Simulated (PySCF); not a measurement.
Compound: C3H9ClOSi.
Cartesian coordinates in Å at the GFN2-xTB level; atoms count from 1:
```xyz
15
C3H9ClOSi angstrom
C     -1.4305    0.8758   -1.0049
C     -0.4797   -0.1636   -0.4221
C     -0.9775   -0.6991    0.9159
O      0.7772    0.4460   -0.2426
Si     2.2678   -0.1111   -0.4777
Cl     3.3963    1.4473    0.0485
H     -2.4013    0.4296   -1.2010
H     -1.0249    1.2671   -1.9344
H     -1.5482    1.6985   -0.3045
H     -0.3733   -0.9985   -1.1284
H     -0.2715   -1.4245    1.3130
H     -1.0722    0.1186    1.6260
H     -1.9453   -1.1770    0.7915
H      2.4972   -0.4450   -1.8819
H      2.5814   -1.2561    0.3751
```

Jobs on this species (15 atoms, 66 electrons) with PySCF (density fitting). Hardware of each: one thread, Arm Neoverse V1 (aarch64), on a shared host. Times come from a shared host and carry two figures at best. Peak memory is the resident size of the whole Python process, interpreter and libraries included.

| level and settings | work | basis functions | SCF cycles | wall time | peak memory |
| --- | --- | --- | --- | --- | --- |
| PBE0/def2-SVPD | 6 singlets by full TDDFT, 2 Tamm–Dancoff triplets, polarisability, density and orbital grids written | 206 | ? | ? | ? |
| wB97X-D/6-31G, start guess sap | shieldings | 80 | ? | ? | ? |
| B97-D/6-311+G(2d,p), start guess vsap, fitting basis def2-qzvpp-jkfit | 12 singlets by full TDDFT, 5 Tamm–Dancoff triplets, polarisability | 232 | ? | ? | ? |
| HF/def2-TZVP | shieldings, charges and field gradients | 252 | 10 | 18 s | 0.98 GiB |
| PBE0/pcSseg-1 | shieldings | 161 | 12 | 15 s | 0.81 GiB |
| wB97X-D/6-31G*, IEF-PCM acetonitrile, level shift 0.2 Eh | shieldings | 110 | 11 | 14 s | 0.75 GiB |
| mPW1PW91/pcseg-1 | spin–spin couplings from 13 perturbed nuclei, spin–dipole term for 1 of them | 137 | 12 | 19 s | 0.81 GiB |
| PBE0/pcSseg-1 | shieldings, charges and field gradients, density and orbital grids written | 161 | 12 | 23 s | 0.78 GiB |
| B97-2/pcseg-1, start guess sap | shieldings | 137 | 20 | 18 s | 0.78 GiB |

Task: Fill in the missing figures.

Result: 
- PBE0/def2-SVPD; 6 singlets by full TDDFT, 2 Tamm–Dancoff triplets, polarisability, density and orbital grids written: 32 s, 0.89 GiB, 12 SCF cycles
- wB97X-D/6-31G, start guess sap; shieldings: 11 s, 0.56 GiB, 16 SCF cycles
- B97-D/6-311+G(2d,p), start guess vsap, fitting basis def2-qzvpp-jkfit; 12 singlets by full TDDFT, 5 Tamm–Dancoff triplets, polarisability: 54 s, 0.72 GiB, 17 SCF cycles

Task: What do all jobs in the table cost together?

Result: About 3.4 min; the longest takes about 26 % of that, and about 4.9 times as long as the shortest.

Note: B97-D and wB97X-D ran without an empirical dispersion term, which enters the total energy and its gradient alone.
